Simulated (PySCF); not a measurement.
All values are calculated (PySCF 2.14): GIAO PBE0/pcSseg-1 shieldings, coordinates at the GFN2-xTB level. In vacuum, no relativistic terms, equivalent nuclei averaged, a single conformation.

Shifts are taken against calculated references (same method and geometry level): TMS for ¹H, ¹³C. Shifts are as computed. Against solution values, carbons near 30 ppm lie about +3 ppm off and those near 130 ppm about +5 ppm. Of 1211 compounds with measured shifts, 218 miss one by over three times the rms of a fit or turn the order of signals round; such compounds aren't used in these exercises.

**Question.** Order these molecules by the shift of their most shielded carbon-bound hydrogen, lowest δ first.
A. O=CC(F)(F)[Si@@H]1C[SiH2][SiH2]1
B. O=[P@@H]1C[C@@H]1c1ccccc1
C. [SiH3]C([SiH3])[SiH3]
D. O=[P@@H]1CCc2ccccc21

**Answer.** C (-0.92 ppm, hydrogen on an sp3 CH bonded to 3 Si), A (0.55 ppm, hydrogen on an sp3 CH2 bonded to 2 Si), B (1.40 ppm, hydrogen on a three-membered-ring carbon), D (2.10 ppm, hydrogen on an sp3 CH2 bonded to P).

**Question.** Order these molecules by the shift of their most deshielded carbon-bound hydrogen, lowest δ first.
A. CC#C[P@@]1(=O)C=CC(C)=C1
B. [SiH3]C([SiH3])[SiH3]
C. CC(C)(C(=O)F)C(=O)F
D. O=[P@@H]1CCc2ccccc21
E. O=CC(F)(F)[Si@@H]1C[SiH2][SiH2]1
F. O=[P@@H]1C[C@@H]1c1ccccc1

**Answer.** B (-0.92 ppm, hydrogen on an sp3 CH bonded to 3 Si), C (1.67 ppm, hydrogen on a methyl carbon), A (6.64 ppm, hydrogen on an alkene CH), F (7.67 ppm, hydrogen on an aromatic CH), D (8.19 ppm, hydrogen on an aromatic CH), E (10.02 ppm, hydrogen on an aldehyde carbonyl carbon).

**Question.** How many ¹³C and ¹H signals does each give (equivalence by symmetry and fast rotation, but not about amide C–N or C=N bonds)? `O=CC(F)(F)[Si@@H]1C[SiH2][SiH2]1`, `[SiH3]C([SiH3])[SiH3]`, `O=[P@@H]1CCc2ccccc21`, `O=[P@@H]1C[C@@H]1c1ccccc1`, `CC(C)(C(=O)F)C(=O)F`, `CC#C[P@@]1(=O)C=CC(C)=C1`

**Answer.** O=CC(F)(F)[Si@@H]1C[SiH2][SiH2]1: 3 C, 8 H; [SiH3]C([SiH3])[SiH3]: 1 C, 2 H; O=[P@@H]1CCc2ccccc21: 8 C, 9 H; O=[P@@H]1C[C@@H]1c1ccccc1: 6 C, 7 H; CC(C)(C(=O)F)C(=O)F: 3 C, 1 H; CC#C[P@@]1(=O)C=CC(C)=C1: 8 C, 5 H.

Run times: 6 timed runs behind this (PBE0/pcSseg-1 NMR shielding; inputs of 14 to 19 atoms) needed 9.4 to 71 s of wall time each (median 40 s), on one thread of various Arm Neoverse and Intel Xeon processors (where recorded). Some hosts were shared, so the times are rough.
